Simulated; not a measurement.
Br, 35 electrons, occupied as [Ar] 3d10 4s2 4p4 4d1 (not the ground configuration). All-electron calculation, scalar-relativistic Kohn-Sham, PBE, spin-polarised, spherical densities, finite nucleus; open shells are filled with parallel spins first; Fermi nuclear charge, rms radius 4.1629 fm. Program: a radial shooting solver on a logarithmic mesh with Libxc functionals.

Unscreened Slater integrals over Kohn-Sham orbitals (hartree). They are taken over the spin-up orbitals. Empty in this configuration: 5s.

integral       value
F0(4d,4d)    0.12643
F2(4d,4d)   0.055011
F4(4d,4d)   0.033694
F0(4d,4p)    0.18236
F2(4d,4p)   0.046933
G1(4d,4p)   0.042698
G3(4d,4p)   0.024926
F0(4d,4s)    0.18514
G2(4d,4s)   0.022396
F0(4d,3d)    0.19101
F2(4d,3d)   0.010303
F4(4d,3d)  0.0032724
G0(4d,3d)  0.0027999
G2(4d,3d)  0.0027976
G4(4d,3d)  0.0020188
F0(4d,5s)    0.14169
G2(4d,5s)   0.058508
F0(4p,4p)    0.45885
F2(4p,4p)    0.23936
F0(4p,4s)    0.49786
G1(4p,4s)    0.32867
F0(4p,3d)    0.60001
F2(4p,3d)    0.12064
G1(4p,3d)   0.040359
G3(4p,3d)   0.036882
F0(4p,5s)    0.20877
G1(4p,5s)   0.015164
F0(4s,4s)    0.54997
F0(4s,3d)    0.70251
G2(4s,3d)   0.059949
F0(4s,5s)    0.21200
G0(4s,5s)  0.0081062
F0(3d,3d)     1.5551
F2(3d,3d)    0.74268
F4(3d,3d)    0.46685
F0(3d,5s)    0.22244
G2(3d,5s)  0.0040507
F0(5s,5s)    0.16265

Derived for the open shells (J is the average intra-shell exchange parameter used in DFT+U). 4p: J = F2/5 = 0.04787 hartree; in LS coupling 1D lies 6 F2/25 = 0.05745 hartree above 3P. 4d: Racah B = F2/49 - 5 F4/441 = 0.0007406 hartree, C = 35 F4/441 = 0.002674 hartree, C/B = 3.61, F4/F2 = 0.612, J = (F2 + F4)/14 = 0.006336 hartree.

Cost: the run behind this took 0.34 s (wall time) on one thread of Arm Neoverse N1. The host was shared, so the time is rough.
